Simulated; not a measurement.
Species: Be+. Configuration: [He] 2p1 (not the ground configuration). Calculated with a radial shooting solver on a logarithmic mesh with Libxc functionals: non-relativistic Kohn-Sham, PBEsol, spin-polarised, spherical densities, point nucleus; open shells are filled with parallel spins first.

Radial electron density D(r) = 4 pi r^2 rho(r):

r (bohr),D(r) (e/bohr),spin D(r)
0.02349,0.1963,-0.000510
0.02869,0.2809,-0.000729
0.03533,0.4039,-0.00104
0.04349,0.5737,-0.00148
0.05355,0.8028,-0.00205
0.06593,1.103,-0.00278
0.08118,1.482,-0.00366
0.09915,1.920,-0.00459
0.1221,2.432,-0.00547
0.1503,2.962,-0.00595
0.1851,3.436,-0.00545
0.2278,3.762,-0.00304
0.2805,3.842,0.00262
0.3426,3.625,0.0128
0.4218,3.099,0.0306
0.5194,2.364,0.0582
0.6395,1.593,0.0979
0.7873,0.9622,0.151
0.9694,0.5721,0.217
1.193,0.4114,0.291
1.458,0.3906,0.359
1.795,0.4045,0.399
2.21,0.3812,0.381
2.721,0.2981,0.298
3.35,0.1829,0.183
4.124,0.08440,0.0844
5.037,0.02950,0.0295
6.202,0.006672,0.00667
7.636,0.0009077,0.000908

D(r) has 2 maxima, at r = 0.267, 1.82 bohr, and minima at 1.39 bohr, inside which lie 2.18 electrons.

Run time: the calculation behind this took 0.07 s (wall time) on one thread (processor not recorded).
